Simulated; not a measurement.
All-electron atom: neutral chromium in [Ar] 3d5 4s1.

All-electron calculation, non-relativistic Kohn-Sham, exchange-only B88, spin-polarised, spherical densities, point nucleus; open shells are filled with parallel spins first. Program: a radial shooting solver on a logarithmic mesh with Libxc functionals.

Energy parts (eV):
part                  energy
total             -28394.856
kinetic            28394.856
electron-nucleus  -67528.209
Hartree            12038.048
exchange           -1299.552

Orbitals (lengths in bohr, moments of r in powers of bohr; r(max) is where P^2 peaks):
| orbital | occ. | eigenvalue (eV) | <r^2> | r(max) |
|---|---|---|---|---|
| 1s down | 1 | -5834.113 | 0.005526 | 0.04224 |
| 1s up | 1 | -5834.111 | 0.005526 | 0.04224 |
| 2s up | 1 | -656.6220 | 0.1037 | 0.2462 |
| 2s down | 1 | -654.8850 | 0.1033 | 0.2460 |
| 2p up | 3 | -557.7759 | 0.08396 | 0.1987 |
| 2p down | 3 | -556.4680 | 0.08353 | 0.1985 |
| 3s up | 1 | -72.6651 | 0.9582 | 0.7832 |
| 3s down | 1 | -67.8091 | 0.9593 | 0.7835 |
| 3p up | 3 | -45.3287 | 1.113 | 0.7998 |
| 3p down | 3 | -40.4830 | 1.114 | 0.8003 |
| 4s up | 1 | -4.1799 | 13.34 | 2.734 |
| 3d up | 5 | -3.3458 | 3.173 | 0.8337 |

The highest occupied level is 3d up at -3.346 eV. The density falls to 0.001 e/bohr^3 at r = 4.45 bohr.

The calculation behind this needed 0.15 s (wall time) on one thread (processor not recorded).
